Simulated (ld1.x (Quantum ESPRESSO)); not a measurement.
## Cutoff test, strontium, TM

ld1.x (Quantum ESPRESSO) 7.5 input, shortened:

```
&input
   title='Sr', zed=38., rel=1, dft='PZ', iswitch=3,
   config='[Kr] 4d0 5s2 5p0'
 /
 &inputp
   pseudotype=2, tm=.true., lloc=2,
   nlcc=.false.
 /
3
4S  1  0   2.00   0.00  1.75  1.75  0.0
4P  2  1   6.00   0.00  2.45  2.45  0.0
4D  3  2   0.00   0.00  2.20  2.20  0.0
 &test
   configts(1)='4s2 4p6 4d0 5s2 5p0'
 /
```

Occupied shells without a wave of their own: 5s. They enter only through the test configuration that unscreens the potential.

The pseudo-atom Hamiltonian at the reference potential is diagonalised in spherical Bessel functions j_l(qr) that vanish at 20 bohr, with q² up to the cutoff. All-electron valence levels (Ry): 4s -3.0069, 5s -0.2680, 4p -1.6798, 5p -0.0970, 4d -0.1033.

Question: How do the lowest levels (Ry) of each channel move with the cutoff, and are there ghosts?

Answer:

| cutoff (Ry) | s #1 | s #2 | s #3 | p #1 | p #2 | p #3 | d #1 | f #1 | f #2 | Σ f·Δε (mRy) |
| --- | --- | --- | --- | --- | --- | --- | --- | --- | --- | --- |
| 8 | -2.8467 | -0.2542 | 0.0051 | -1.5634 | -0.0873 | 0.0498 | -0.0581 | 0.0934 | 0.2003 | 1045.2 |
| 10 | -2.8725 | -0.2555 | 0.0048 | -1.6325 | -0.0928 | 0.0479 | -0.0730 | 0.0934 | 0.2003 | 576.6 |
| 15 | -2.9453 | -0.2614 | 0.0038 | -1.6780 | -0.0969 | 0.0464 | -0.0932 | 0.0934 | 0.2003 | 146.2 |
| 18 | -2.9827 | -0.2649 | 0.0031 | -1.6794 | -0.0972 | 0.0464 | -0.1000 | 0.0934 | 0.2003 | 55.6 |
| 25 | -2.9989 | -0.2665 | 0.0028 | -1.6796 | -0.0972 | 0.0463 | -0.1028 | 0.0934 | 0.2003 | 18.8 |
| 30 | -2.9997 | -0.2666 | 0.0028 | -1.6797 | -0.0972 | 0.0463 | -0.1032 | 0.0934 | 0.2003 | 16.5 |
| 35 | -3.0005 | -0.2667 | 0.0028 | -1.6798 | -0.0972 | 0.0463 | -0.1032 | 0.0934 | 0.2003 | 14.4 |
| 45 | -3.0045 | -0.2671 | 0.0027 | -1.6798 | -0.0972 | 0.0463 | -0.1033 | 0.0934 | 0.2003 | 5.3 |
| 50 | -3.0061 | -0.2673 | 0.0026 | -1.6798 | -0.0972 | 0.0463 | -0.1033 | 0.0934 | 0.2003 | 1.8 |
| 60 | -3.0066 | -0.2674 | 0.0026 | -1.6798 | -0.0972 | 0.0463 | -0.1033 | 0.0934 | 0.2003 | 0.6 |
| 70 | -3.0066 | -0.2674 | 0.0026 | -1.6798 | -0.0972 | 0.0463 | -0.1033 | 0.0934 | 0.2003 | 0.6 |
| 400 | -3.0069 | -0.2674 | 0.0026 | -1.6798 | -0.0972 | 0.0463 | -0.1033 | 0.0934 | 0.2003 | 0.0 |

Result: no extra level below or beside the all-electron valence levels (s, p, d, f tested); 10 mRy is reached at 40 Ry and 1 mRy at 55 Ry.

The calculation behind this took 2.2 s (wall time) on one thread (processor not recorded).
